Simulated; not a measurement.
Reactions of GeH9NSi2, SMILES `[SiH3][SiH2][NH][GeH3]`.

Computed with an electronic-structure code on PBE0-D4/def2-TZVP structures; ΔE is electronic, products minus reactants. CCSD(T)/CBS is the MP2 limit (def2-TZVPP, def2-QZVPP) plus CCSD(T) − MP2 in def2-TZVPP, frozen cores. This one scheme is used for every species. DFT in def2-TZVPP. B3LYP here is the variant with VWN-RPA as its local correlation; programs differ in this. def2 core potentials past Kr. For Ge, Se, Te outer-core shells are correlated without core-valence functions, which leaves a few kJ/mol of doubt a bond. Scalar relativity is left out up to krypton. Each species was taken in one conformer, which may not be the lowest.

| reaction | B3LYP-D4 (kJ/mol) | r2SCAN-D4 (kJ/mol) | HF/CBS(def2) (kJ/mol) | CCSD(T)/CBS(def2) (kJ/mol) |
| --- | --- | --- | --- | --- |
| `[SiH3][SiH2][NH][GeH3]` + `OBCl` → `[SiH3][SiH2]OBCl` + `[NH2][GeH3]` | -25 | -24 | -33 | -23 |
| `[SiH3][SiH2][NH][GeH3]` + `CCN[SiH2]Cl` → `CC[N]([GeH3])[SiH2]Cl` + `N[SiH2][SiH3]` | 2 | 3 | 15 | 0 |
| `[SiH3][SiH2][NH][GeH3]` + `O[SiH2][SeH]` → `O[SiH]([SiH3])[SeH]` + `[SiH3][NH][GeH3]` | -2 | -2 | 1 | -2 |
| `[SiH3][SiH2][NH][GeH3]` + H₂O → `O[SiH2][SiH3]` + `[NH2][GeH3]` | -26 | -30 | -37 | -22 |
| `[SiH3][SiH2][NH][GeH3]` + `FBS` → `FB(S)[SiH2][SiH3]` + `[NH2][GeH3]` | 64 | 57 | 85 | 66 |
| `[SiH3][SiH2][NH][GeH3]` + `CC[TeH]` → `CC[Te][SiH3]` + `[SiH3][NH][GeH3]` | -57 | -57 | -66 | -63 |
| `[SiH3][SiH2][NH][GeH3]` + `C=C[SiH2]S` → `C=C[SiH2][S][GeH3]` + `N[SiH2][SiH3]` | -43 | -46 | -29 | -42 |
| `[SiH3][SiH2][NH][GeH3]` + `NBO` → `NBO[SiH3]` + `[SiH3][NH][GeH3]` | -89 | -83 | -121 | -91 |
| `[SiH3][SiH2][NH][GeH3]` + `O=CO` → `O=[C](O)[GeH3]` + `N[SiH2][SiH3]` | 28 | 26 | 43 | 31 |
| `[SiH3][SiH2][NH][GeH3]` + `[SH][GeH3]` → `[SiH3][SiH2][S][GeH3]` + `[NH2][GeH3]` | -11 | -16 | 3 | -14 |

Largest T1 diagnostic: 0.016, for `O=CO`.

Wall-clock times of runs on species here (3 to 16 atoms): PBE0-D4/def2-TZVPP single point (24 runs), 0.2 to 7.5 s each on 2 to 4 threads, plus one NVIDIA H100 GPU for 2 of the runs; CCSD(T)/def2-QZVPP single point (6 runs), 1.4 s to 8 min each on 2 threads, plus one NVIDIA H100 GPU for 2 of the runs. They ran on various AMD EPYC, Arm Neoverse and Intel Xeon processors (where recorded). Some hosts and some GPUs were shared with other jobs. The program was a development build.
